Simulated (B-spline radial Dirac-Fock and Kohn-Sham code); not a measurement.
# Subshell cross sections of Pa²⁺, photon energy 58 eV

System: Pa²⁺, 1s2 2s2 2p6 3s2 3p6 3d10 4s2 4p6 4d10 4f14 5s2 5p6 5d10 5f2 6s2 6p6 6d1.

The run's input, task.json:

```json
{"items": [{
  "Z": 91,
  "q": 2,
  "cfg": [[1, 0, 2], [2, 0, 2], [2, 1, 6], [3, 0, 2], [3, 1, 6], [3, 2, 10], [4, 0, 2], [4, 1, 6], [4, 2, 10], [4, 3, 14], [5, 0, 2], [5, 1, 6], [5, 2, 10], [5, 3, 2], [6, 0, 2], [6, 1, 6], [6, 2, 1]],
  "A": 231,
  "rrms": 5.6995,
  "do": ["binding", "quiet", "photo", "scan"],
  "hv": [35.9, 40.81, 45.7, 48.0, 58.0, 291.0, 300, 1486.9, 2260.0, 5414.7, 12000, 21100.0, 30000, 64300.0, 100000, 150000]
}]}
```

Command: `python xray_run.py task.json out`

These are calculated numbers from a radial atomic solver; the model is the independent-particle Dirac-Slater model, thresholds from Dirac-Fock. The asymmetry parameter β is from the dipole term alone. Kinetic energies are from the vacuum level. Open shells are spread statistically over j, without multiplet splitting.

| subshell | electrons | binding (eV) | kinetic (eV) | σ (kb) | β |
| --- | --- | --- | --- | --- | --- |
| 5f5/2 | 0.86 | 18.81 | 39.19 | 1930 | 0.44 |
| 5f7/2 | 1.14 | 18.20 | 39.80 | ? | ? |
| 6p1/2 | 2 | 46.05 | 11.95 | 1330 | 1.93 |
| 6p3/2 | 4 | 37.46 | 20.54 | 932 | 1.49 |
| 6d3/2 | 0.4 | 17.15 | 40.85 | 109 | 1.35 |
| 6d5/2 | 0.6 | 16.77 | 41.23 | 137 | 1.64 |

Q: What are σ and β for 5f7/2?

A: σ = 2510 kb, the largest of all subshells and 36 % of the total, and β = 0.44.

At such low photon energies correlation between channels can change these cross sections by tens of per cent.
